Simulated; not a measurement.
Reactions of GeH6Si (`[SiH3][GeH3]`).

Calculated with an electronic-structure code (gas phase, PBE0-D4/def2-TZVP geometries, no zero-point term in ΔE). CBS: MP2 limit from def2 TZ/QZ plus the TZ coupled-cluster correction, frozen cores. This one scheme is used for every species. DFT in def2-TZVPP. Elements past krypton have def2 core potentials. For Ge, Te outer-core shells are correlated without core-valence functions, which leaves a few kJ/mol of doubt a bond. Scalar relativity is left out up to krypton. One conformer a species, not always the lowest.

| reaction | MP2/CBS(def2) (eV) | PBE-D4 (eV) |
| --- | --- | --- |
| `[SiH3][GeH3]` + `CC(C)[TeH]` → `[GeH3][TeH]` + `CC(C)[SiH3]` | -0.67 | -0.62 |
| `[SiH3][GeH3]` + `NB(O)F` → `OB(F)[NH][GeH3]` + SiH₄ | -0.01 | 0.19 |
| `[SiH3][GeH3]` + `O[Si](F)(Cl)Cl` → `F[Si](Cl)(Cl)[O][GeH3]` + SiH₄ | -0.33 | -0.11 |
| `[SiH3][GeH3]` + `CS[S][GeH3]` → `C[S][GeH3]` + `[SiH3][S][GeH3]` | -1.23 | -0.96 |
| `[SiH3][GeH3]` + `NCSCO` → `NC[SiH2][GeH3]` + `OCS` | -0.03 | 0.04 |
| `[SiH3][GeH3]` + `[CH3][Ge]([OH])([OH])[SiH3]` → `[OH][Ge]([OH])([SiH3])[GeH3]` + `C[SiH3]` | -0.08 | -0.09 |
| `[SiH3][GeH3]` + `CO[SiH](O)O` → `CO[SiH](O)O[SiH3]` + GeH₄ | -0.93 | -0.66 |
| `[SiH3][GeH3]` + `[SiH3]N[CH2][GeH3]` → `[GeH3][SiH2][GeH3]` + `CN[SiH3]` | -0.44 | -0.54 |
| `[SiH3][GeH3]` + `[SiH3]OB(Cl)Cl` → `ClB(Cl)[SiH2][GeH3]` + `O[SiH3]` | 1.46 | 1.32 |
| `[SiH3][GeH3]` + `OCS` → `OC[S][GeH3]` + SiH₄ | -0.41 | -0.30 |

Problem. Give the CCSD(T)/CBS values in the same order. (Estimate.)

Solution. Computed: -0.63, 0.03, -0.29, -1.15, -0.04, -0.05, -0.89, -0.46, 1.45, -0.34 eV.

Largest T1 diagnostic: 0.013, for `ClB(Cl)[SiH2][GeH3]`.

Wall-clock times of runs on species here (5 to 14 atoms): PBE-D4/def2-TZVPP single point (28 runs), 0.6 to 7 s each on 2 to 4 threads, plus one NVIDIA H100 GPU for 5 of the runs; PBE0-D4/def2-TZVP vibrational analysis (20 runs), 9 s to 3 min each on 2 to 4 threads, plus one NVIDIA H100 GPU for one of the runs. They ran on various AMD EPYC, Arm Neoverse and Intel Xeon processors (where recorded). Some hosts and some GPUs were shared, so the times are rough. The program was a development build.
